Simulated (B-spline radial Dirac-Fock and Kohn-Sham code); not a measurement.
**The N5-O23O23 Auger spectrum of Pa⁺**

System: the Pa⁺ ion, 1s2 2s2 2p6 3s2 3p6 3d10 4s2 4p6 4d10 4f14 5s2 5p6 5d10 6s2 6p6 6d2 7s2 (not the ground configuration).

These are calculated numbers from a radial finite-basis atomic code; the model is relaxed Dirac-Fock hole states (ΔSCF) with Breit and QED corrections and a finite nucleus. The two-hole levels come from diagonalising the Coulomb interaction among the jj configurations; intensities are independent-particle Coulomb rates. Kinetic energies are from the vacuum level. Correlation energy is missing from these numbers. Open outer shells are spectators and are not coupled to the holes.

```
kinetic energy (eV)  J  leading jj holes (weight)  leading LS term (weight)  intensity (%)
              168.9  0                O2O2 (1.00)                ³P0 (0.62)            5.1
              221.1  2                O2O3 (1.00)                ¹D2 (0.70)           72.1
              223.8  1                O2O3 (1.00)                ³P1 (1.00)            1.8
              268.5  0                O3O3 (1.00)                ¹S0 (0.62)            0.8
              273.7  2                O3O3 (1.00)                ³P2 (0.70)           20.2
```

The strongest line, by its leading LS label ¹D2, lies at 221.1 eV. The mean weight of the leading component is 1.00 in jj and 0.73 in LS coupling, so jj labels describe these levels better.
